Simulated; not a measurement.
The numbers below are computed, except where a source is named.
Cu XXV, 5 electrons, occupied as [He] 2s2 2p1 (the NIST ground configuration).

Code: a radial shooting solver on a logarithmic mesh with Libxc functionals. Model: non-relativistic Kohn-Sham, TPSS, spin-polarised, spherical densities, point nucleus; open shells are filled with parallel spins first; meta-GGA in the generalised Kohn-Sham scheme.

Energy parts (Ry):
part                       energy
total                 -2181.13738
kinetic                2180.84452
electron-nucleus      -4490.12157
Hartree                 181.94308
exchange-correlation    -53.80341

Orbitals (lengths in bohr, moments of r in powers of bohr; r(90%) holds 90 % of the orbital's charge):
orbital	occ.	eigenvalue (Ry)	r(90%)
1s up	1	-758.1027	0.0936
1s down	1	-757.4878	0.0935
2s up	1	-168.9664	0.336
2s down	1	-167.9108	0.337
2p up	1	-163.5181	0.302
2p down	0	-162.0971	0.303

The highest occupied level is 2p up at -2224.8 eV. The density falls to 0.001 e/bohr^3 at r = 0.70 bohr. Virial ratio -V/T = 2.00013. For comparison, the ionisation energy in NIST's Atomic Spectra Database is 2307 eV (semi-empirical). In exact Kohn-Sham theory the highest level is minus the ionisation energy, but local and semilocal functionals leave it too shallow, through self-interaction and a potential that decays too fast; potentials with the right tail come closer. The spin density at the nucleus is 1.00 e/bohr^3 (1s -9.17, 2s 10.17), a Fermi contact field of 52.4 T.

The run behind this took 0.09 s on one thread (processor not recorded).
